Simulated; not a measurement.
Reactions of `C[SiH2]N[SiH2]F`.

Calculated with an electronic-structure code (gas phase, PBE0-D4/def2-TZVP geometries, no zero-point term in ΔE). CCSD(T)/CBS adds triple-zeta CCSD(T) − MP2 to the extrapolated MP2 energy (def2 sets, frozen cores). This one scheme is used for every species. DFT in def2-TZVPP. Elements past krypton have def2 core potentials. For Ge, Sn outer-core shells are correlated without core-valence functions, which leaves a few kJ/mol of doubt a bond. Scalar relativity is left out up to krypton. One conformer a species, not always the lowest. Close contacts that the SMILES don't draw, and that count in the energies: Cl···B 2.33 Å in `B[Si](O)([SiH3])Cl`.

```csv
reaction,MP2/CBS(def2) (kcal/mol),ωB97M-V (kcal/mol),CCSD(T)/CBS(def2) (kcal/mol)
`C[SiH2]N[SiH2]F` + `[OH][Ge]([OH])([SiH3])[Cl]` → `C[O][Ge]([OH])([SiH3])[Cl]` + `F[SiH2]N[SiH3]`,26.3,24.8,24.8
`C[SiH2]N[SiH2]F` + `[SiH3]OP` → `C[SiH2]OP` + `F[SiH2]N[SiH3]`,-0.6,-0.6,-0.6
`C[SiH2]N[SiH2]F` + `BN[SiH3]` → `BN([SiH3])[SiH2]C` + `N[SiH2]F`,2.0,2.5,2.4
`C[SiH2]N[SiH2]F` + SiH₄ → `F[SiH2]N[SiH2][SiH3]` + CH₄,2.0,2.1,0.8
`C[SiH2]N[SiH2]F` + `B[Si](O)([SiH3])Cl` → `C[SiH2]N[SiH2]Cl` + `B[Si](O)(F)[SiH3]`,1.4,1.3,0.2
`C[SiH2]N[SiH2]F` + HCl → `F[SiH2]N[SiH2]Cl` + CH₄,-27.3,-26.2,-26.1
`C[SiH2]N[SiH2]F` + `C[NH][GeH3]` → `C[N]([GeH3])[SiH2]F` + `C[SiH2]N`,-0.6,0.0,-0.2
`C[SiH2]N[SiH2]F` + `[NH2][SnH3]` → `C[SiH2][NH][SnH3]` + `N[SiH2]F`,-1.9,-0.9,-1.5
`C[SiH2]N[SiH2]F` + H₂ → `F[SiH2]N[SiH3]` + CH₄,-3.6,-4.7,-4.7
`C[SiH2]N[SiH2]F` + H₂ → `C[SiH2]N[SiH3]` + H–F,33.7,33.4,32.5
```

Largest T1 diagnostic: 0.013, for `B[Si](O)([SiH3])Cl`.

Wall times of runs on species here (2 to 15 atoms): PBE0-D4/def2-TZVPP single point (25 runs), 0.05 to 11 s each on 2 to 4 threads, plus one NVIDIA H100 GPU for 3 of the runs; PBE0-D4/def2-TZVP vibrational analysis (19 runs), 0.15 s to 4.1 min each on 2 to 4 threads, plus one NVIDIA H100 GPU for 3 of the runs. They ran on various AMD EPYC, Arm Neoverse and Intel Xeon processors (where recorded). Some hosts and some GPUs were shared with other jobs. The program was a development build.
